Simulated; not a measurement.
Start from `C#CC(F)[SiH3]` and change one atom or group to get `N[SiH2]C(F)[SiH3]`.

PBE0-D4/def2-TZVP geometries, multiplicity 1. Each molecule was computed in one conformer, which needn't be the lowest.

| property | `C#CC(F)[SiH3]` |
| --- | --- |
| size of the dipole moment (PBE/def2-TZVPP) / D | 1.52 |
| HOMO energy (ωB97M-V/def2-TZVPP) / eV | -10.02 |
| LUMO energy (PBE0/def2-TZVPP) / eV | -0.27 |
| HOMO energy (PBE/def2-TZVPP) / eV | -6.58 |
| HOMO–LUMO gap (ωB97M-V/def2-TZVPP) / eV | 11.71 |
| LUMO energy (B3LYP/def2-TZVPP) / eV | -0.50 |

(1) Give the same properties after the change, and the shifts. (Estimate.)

Answers

(1) The program gave:
```
                                      property  `N[SiH2]C(F)[SiH3]`  shift
size of the dipole moment (PBE/def2-TZVPP) / D                 1.07  -0.45
         HOMO energy (ωB97M-V/def2-TZVPP) / eV                -9.73   0.29
            LUMO energy (PBE0/def2-TZVPP) / eV                 0.28   0.55
             HOMO energy (PBE/def2-TZVPP) / eV                -6.04   0.54
       HOMO–LUMO gap (ωB97M-V/def2-TZVPP) / eV                11.54  -0.17
           LUMO energy (B3LYP/def2-TZVPP) / eV                 0.01   0.51
```

With PBE0 the HOMO rises by 0.39 eV and the LUMO rises by 0.55 eV, so the gap widens by about 0.16 eV. PBE moves the HOMO by 0.54 eV and ωB97M-V by 0.29 eV. Dipoles are sizes alone; their direction can turn.

Positive LUMOs are unbound, so they and the gaps depend on the basis.

B3LYP here is the variant with VWN-RPA as its local correlation; programs differ in this.

Wall-clock times of runs on species here (10 to 13 atoms): PBE0-D4/def2-TZVPP single point (2 runs), 2.4 to 4.1 s each; B97M-V/def2-TZVPP single point, 7.5 s; wB97M-V/def2-TZVPP single point (2 runs), 9.5 to 15 s each; PBE0-D4/def2-TZVP relaxation (2 runs), 26 to 75 s each; PBE0-D4/def2-TZVP vibrational analysis, 1.9 min. They ran on 4 threads of Arm Neoverse V1. The hosts were shared with other jobs. The program was a development build.
